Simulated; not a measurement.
`Cl[SiH2][SiH](Cl)Cl` + H–F → `F[SiH2][SiH](Cl)Cl` + HCl at 700 K and 1 bar (ligand exchange at the Si–Cl bond).

Gas-phase electronic energies from the program, PBE0-D4/def2-TZVP geometries. CCSD(T)/CBS is the MP2 limit (def2-TZVPP, def2-QZVPP) plus CCSD(T) − MP2 in def2-TZVPP, frozen cores. This one scheme is used for every species. One conformer a species, not always the lowest.

```tsv
species	CCSD(T)/CBS energy (Eh)	H − E (kJ/mol)	S (J/(mol·K))
`Cl[SiH2][SiH](Cl)Cl`	-1959.44429	160.7	504.3
H–F	-100.39570	45.2	198.5
`F[SiH2][SiH](Cl)Cl`	-1599.46845	161.9	490.1
HCl	-460.38127	38.4	211.8
```

H − E and S are ideal-gas, rigid-rotor, harmonic terms from PBE0-D4/def2-TZVP, for one conformer and one mirror image of each species. 1 Eh = 2625.50 kJ/mol, R = 8.31446 J/(mol·K).

By hand: ΔE, ΔH, ΔS and ΔG.

ΔE = (-1599.46845) + (-460.38127) − (-1959.44429) − (-100.39570) = -0.00973 Eh = -25.5 kJ/mol. Δ(H − E) = 161.9 + 38.4 − 160.7 − 45.2 = -5.6, so ΔH = -31.1 kJ/mol. ΔS = 490.1 + 211.8 − 504.3 − 198.5 = -0.9 J/(mol·K). ΔG = -31.1 − 700 × (-0.9)/1000 = -30.5 kJ/mol.

By hand: the equilibrium constant, and the temperature at which ΔG would vanish if ΔH and ΔS stayed fixed.

log₁₀ K = −ΔG/(RT ln 10) = 2.3. ΔG = 0 at ΔH/ΔS = 34556 K, far beyond where these terms or the molecules hold.

The number of gas molecules stays the same, so ΔS is small and ΔH decides. A doubt of 5 kJ/mol in ΔE shifts log₁₀ K by 0.4 here. Other conformers and mirror images would add mixing entropy, several J/(mol·K) or more a flexible species. Modes under 60 cm⁻¹, often nearly free rotors, make the harmonic entropy too high. These are equilibria of isolated gas molecules and say nothing of rates. Largest T1 diagnostic: 0.011 (customary marks: 0.02 for closed shells, 0.045 for open ones).

Wall-clock times of runs on species here (2 to 8 atoms): CCSD(T)/def2-QZVPP single point (2 runs), 0.75 to 0.95 s each on 2 threads; PBE0-D4/def2-TZVP relaxation (4 runs), 0.65 to 28 s each on 2 to 4 threads; MP2/def2-QZVPP single point (2 runs), 12 to 13 s each on 4 threads; PBE0-D4/def2-TZVP vibrational analysis (4 runs), 1.2 to 92 s each on 2 to 4 threads. They ran on Intel Xeon Platinum 8581C or Intel Xeon at 2.6 GHz (where recorded). Some hosts were shared, and the program was a development build.
